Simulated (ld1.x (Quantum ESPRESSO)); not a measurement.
# No, PAW: configuration errors across variants

ld1.x (Quantum ESPRESSO) 7.5 input, shortened:

```
&input
   title='No', zed=102., rel=1, dft='PZ', iswitch=3,
   config='[Rn] 5f14 6d0 7s0 7p0'
 /
 &inputp
   pseudotype=3, lpaw=.true., tm=.true., lloc=-2, rcloc=2.70,
   nlcc=.false.,
   which_augfun='PSQ', rmatch_augfun_nc=.true.
 /
8
7S  1  0   0.00   0.00  2.80  3.00  0.0
7S  1  0   0.00  -0.20  2.80  3.00  0.0
7P  2  1   0.00   0.00  3.70  4.00  0.0
7P  2  1   0.00   1.25  3.70  4.00  0.0
6D  3  2   0.00   0.00  1.85  2.15  0.0
6D  3  2   0.00  -0.55  1.85  2.15  0.0
5F  4  3  14.00   0.00  1.25  1.70  0.0
5F  4  3   0.00   0.65  1.25  1.70  0.0
 &test
   configts(1)='5f14 6d0 7s0 7p0'
 /
```

All-electron excitation energies from the reference (eV): (1) 5f14 6d0 7s2 7p0 -20.377; (2) 5f14 6d0 7s1 7p0 -13.209; (3) 5f13 6d1 7s1 7p0 -4.638; (4) 5f14 6d1 7s1 7p0 -16.455; (5) 5f14 6d0 7s0 7p2 -12.553; (6) 5f14 6d0 7s1 7p0 spin -13.381.

Spin tests fill each open shell by Hund’s rule, majority spin first.

The default core radius of the base comes out at 0.74 bohr.

Tests that are not counted but printed errors over 1 eV. “base”: 5f13 6d0 7s0 7p0 (solver errors, printed error -2087 eV); 5f13 6d0 7s0 7p0 (spin-polarised) (solver errors, printed error -2087 eV); 1 more. “core correction a·sin(br)/r model core inside 1.06 bohr”: 5f13 6d0 7s0 7p0 (solver errors, printed error -2087 eV); 5f13 6d0 7s0 7p0 (spin-polarised) (solver errors, printed error -2087 eV). “core correction a·sin(br)/r model core inside 1.26 bohr”: 5f13 6d0 7s0 7p0 (solver errors, printed error -2087 eV); 5f13 6d0 7s0 7p0 (spin-polarised) (solver errors, printed error -2087 eV). “core correction a·sin(br)/r model core inside 1.52 bohr”: 5f13 6d0 7s0 7p0 (solver errors, printed error -2087 eV); 5f13 6d0 7s0 7p0 (spin-polarised) (solver errors, printed error -2087 eV). “core correction a·sin(br)/r model core inside 1.78 bohr”: 5f13 6d0 7s0 7p0 (solver errors, printed error -2087 eV); 5f13 6d0 7s0 7p0 (spin-polarised) (solver errors, printed error -2087 eV).

Errors AE − PS in meV (a dash: test not solved or not reliable):

```tsv
change	(1)	(2)	(3)	(4)	(5)	(6)	bound ghosts
base	+200	+84	+97	+163	+59	+90	none
core correction a·sin(br)/r model core inside 1.06 bohr	-54	-20	-212	-66	+2.4	-20	none
core correction a·sin(br)/r model core inside 1.26 bohr	-54	-19	-212	-66	+2.4	-20	none
core correction a·sin(br)/r model core inside 1.52 bohr	-54	-20	-212	-66	+2.4	-20	none
core correction a·sin(br)/r model core inside 1.78 bohr	-54	-20	-212	-66	+2.4	-20	none
core correction a·sin(br)/r model core inside 1.94 bohr	-54	-20	-211	-66	+2.4	-20	none
```

Question: Give the same row for: core correction a·sin(br)/r model core inside 0.82 bohr.

Answer: -54, -19, –, -66, +2.3, -20; bound ghosts: none. Not counted: 5f13 6d1 7s1 7p0 (solver errors, printed error -2342 eV); 5f13 6d0 7s0 7p0 (solver errors, printed error -2087 eV); 1 more.

Run times: 7 timed runs behind this needed 3.4 to 5.2 s of wall time each (median 3.5 s), on one thread (processor not recorded).
